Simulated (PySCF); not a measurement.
Mean polarisability (bohr³) of eight compounds of closed-shell metals: PBE beside M06-2X, computed with PySCF for isolated molecules in the bases named; differences from unrounded values. The eight are the first of their class met in an unordered collection, after screening for sound electronic states; none was chosen by its value. Each molecule has one DFT geometry for both levels.

```
molecule                                                                                                                                          basis  M06-2X
--------------------------------------------------------------------------------------------------------------------------------------------  ---------  ------
AsF₂GaH₂, SMILES [F][Ga]([F])[AsH2]                                                                                                           def2-TZVP    54.8
Al(F)2(Me)(SH2) (CH₅AlF₂S), SMILES S.[CH3][Al]([F])[F] (of its parts, which are bonded in the computed structure), neutral, multiplicity 1    def2-TZVP    53.9
Al(H)(Cl)2(MeCN) (C2H4AlCl2N), SMILES CC#N.[Cl][AlH][Cl] (of its parts, which are bonded in the computed structure), neutral, multiplicity 1  def2-TZVP    76.5
Al(Me)(OH)(SeH) (CH5AlOSe), SMILES [CH3][Al]([OH])[SeH]                                                                                       def2-TZVP    66.6
AlClFH₃OSi, SMILES [F][Al]([Cl])[O][SiH3]                                                                                                     def2-TZVP    58.0
Al(Cl)(F)(SMe) (CH3AlClFS), SMILES [Cl][Al]([F])[S]C                                                                                          def2-TZVP    64.7
Be(Et)(SiH3) (C2H8BeSi), SMILES [CH2](C)[Be][SiH3]                                                                                            def2-TZVP    70.8
Al(SiH3)3 (AlH₉Si₃), SMILES [SiH3][Al]([SiH3])[SiH3]                                                                                          def2-TZVP   130.6
```

### Question
Estimate the PBE values and say how PBE differs from M06-2X over the set. (The exact figures need the calculation; the answer reports its results.)

### Answer

| molecule | PBE | difference |
|---|---|---|
| AsF₂GaH₂, SMILES [F][Ga]([F])[AsH2] | 58.5 | 3.6 |
| Al(F)2(Me)(SH2) (CH₅AlF₂S), SMILES S.[CH3][Al]([F])[F] (of its parts, which are bonded in the computed structure), neutral, multiplicity 1 | 57.5 | 3.6 |
| Al(H)(Cl)2(MeCN) (C2H4AlCl2N), SMILES CC#N.[Cl][AlH][Cl] (of its parts, which are bonded in the computed structure), neutral, multiplicity 1 | 82.3 | 5.7 |
| Al(Me)(OH)(SeH) (CH5AlOSe), SMILES [CH3][Al]([OH])[SeH] | 70.7 | 4.1 |
| AlClFH₃OSi, SMILES [F][Al]([Cl])[O][SiH3] | 62.9 | 4.9 |
| Al(Cl)(F)(SMe) (CH3AlClFS), SMILES [Cl][Al]([F])[S]C | 68.4 | 3.8 |
| Be(Et)(SiH3) (C2H8BeSi), SMILES [CH2](C)[Be][SiH3] | 74.8 | 4.0 |
| Al(SiH3)3 (AlH₉Si₃), SMILES [SiH3][Al]([SiH3])[SiH3] | 137.1 | 6.5 |
PBE lies below M06-2X in 0 and above it in 8 of the eight; the mean signed difference is 4.5 and the largest 6.5 bohr³.
